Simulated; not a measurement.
The neodymium ion Nd2+, 58 electrons, occupied as [Xe] 4f3 6p1 (not the ground configuration). All-electron calculation, Dirac Kohn-Sham, exchange-only LDA, spin-unpolarised, spherical densities, point nucleus; open shells are shared between the two j in proportion to 2j + 1. Program: a radial shooting solver on a logarithmic mesh with Libxc functionals.

Normalised radial functions P(r) = r R(r) (large component), r in bohr:

```
   r/bohr * 5s1/2 (the largest magnitude, 0.989, reaches the edge; | marks zero)
 0.003903                             |  *
 0.005289                             |  *
 0.007226                             |   *
 0.009793                             |   *
  0.01338                             |   *
  0.01813                             |  *
  0.02477                             |*
  0.03357                            *|
   0.0455                        *    |
  0.06216                      *      |
  0.08424                       *     |
   0.1151                             *
    0.156                             |      *
   0.2114                             |         *
   0.2888                             | *
   0.3914                  *          |
   0.5347               *             |
   0.7246                             |*
   0.9821                             |                   *
    1.342                             |                          *
    1.818                             |                  *
    2.484                             |       *
    3.367                             | *
    4.599                             *
    6.233                             *
    8.448                             *
    11.54                             *
```

5s1/2: eigenvalue -59.026 eV, 4 radial nodes at r = 0.0290, 0.115, 0.302, 0.717 bohr, <r> = 1.44 bohr, 90 % of the charge inside 2.07 bohr.

Run time: the calculation behind this needed 0.23 s on one thread (processor not recorded).
